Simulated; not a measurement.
Saddle point of C5H13Al, singlet (C₃H₉Al ([CH3][Al]([CH3])[CH3]) + C₂H₄ (C=C) → C₅H₁₃Al ([CH3][CH2][CH2][Al]([CH3])[CH3]); bonds formed: Al1–C5, C2–C6; bonds broken: Al1–C2), PBE0-D4/def2-TZVP structure:

| atom | x (Å) | y (Å) | z (Å) |
| --- | --- | --- | --- |
| Al1 | -0.4837 | 0.0985 | -0.1868 |
| C2 | 1.3444 | 0.7920 | 0.7206 |
| C3 | -0.4930 | 0.8127 | -2.0137 |
| C4 | -1.7839 | 0.5578 | 1.2076 |
| C5 | 0.0485 | -1.8810 | -0.1440 |
| C6 | 1.2657 | -1.2760 | 0.2679 |
| H7 | 2.3967 | 0.7665 | 0.4519 |
| H8 | 0.9651 | 1.7504 | 0.3294 |
| H9 | 1.2307 | 0.8025 | 1.8039 |
| H10 | -1.3569 | 0.4590 | -2.5850 |
| H11 | -0.5343 | 1.9074 | -2.0164 |
| H12 | 0.4031 | 0.5225 | -2.5720 |
| H13 | -1.7991 | 1.6372 | 1.3936 |
| H14 | -1.5574 | 0.0657 | 2.1584 |
| H15 | -2.7992 | 0.2643 | 0.9233 |
| H16 | -0.5294 | -2.4170 | 0.6004 |
| H17 | 0.0025 | -2.2686 | -1.1555 |
| H18 | 2.0572 | -1.1787 | -0.4643 |
| H19 | 1.6229 | -1.4149 | 1.2807 |

Energies are electronic, without zero-point energy. Barriers and step energies count from the start structure reached by relaxing down the imaginary mode; all methods use the PBE0-D4 structures, on which another method's saddle can fall below an end. Computed with an electronic-structure code (basis: def2-TZVPP, with def2-QZVPP for the basis limit); correlated methods freeze the cores. B3LYP uses VWN-RPA correlation. Extrapolation: Hartree–Fock as exp(−7.88 √X), correlation as X^−2.97.

```
      method  barrier (kJ/mol)  step energy (kJ/mol)
       SPW92              55.5                 -81.5
      PBE-D4              77.6                 -60.5
     BLYP-D4              97.9                 -43.5
   r2SCAN-D4              82.4                 -57.8
      B97M-V                 ?                 -61.9
     PBE0-D4              87.6                 -69.2
    B3LYP-D4             104.4                 -52.7
  r2SCAN0-D4              91.0                 -65.8
    BHLYP-D4             117.9                 -60.3
CAM-B3LYP-D4             108.6                 -62.3
     wB97X-V             104.3                 -67.9
     wB97M-V                 ?                 -57.4
      B2PLYP             105.1                 -59.0
    PBE-QIDH                 ?                 -74.0
  RPA on PBE             102.5                 -57.4
          HF             154.4                 -57.7
         MP2             102.8                 -63.4
        CCSD             117.4                 -60.1
     CCSD(T)             108.4                 -56.5
```

Problem. Fill in the withheld barriers. (Judge from chemistry; the value comes from the calculation.)

Solution. Computed: PBE-QIDH 95.4; B97M-V 94.0; wB97M-V 105.0 kJ/mol. Each is the energy of the saddle less that of the start structure, by the same method.

For comparison, the barrier by CCSD(T) at an estimated basis limit (MP2 extrapolated from triple and quadruple zeta, plus CCSD(T) − MP2 in triple zeta) is 108.5 kJ/mol.

T1 diagnostic: at most 0.013.

Labels in which every atom is bracketed show which atoms are joined, not bond orders.

For scale, one of the runs: CCSD(T)/def2-TZVPP, 379 basis functions, launched by `dft run in.yaml --threads 4 --pin off --events-out ev --progress --plain --max-ram 46080MiB --backend cuda --devices 0, --max-vram 37GiB`. Time: 8.5 s of wall clock on 4 CPU threads of an AMD EPYC 7R13 and a share of one NVIDIA H100; the host was shared. Peak host memory: 0.9 GiB.
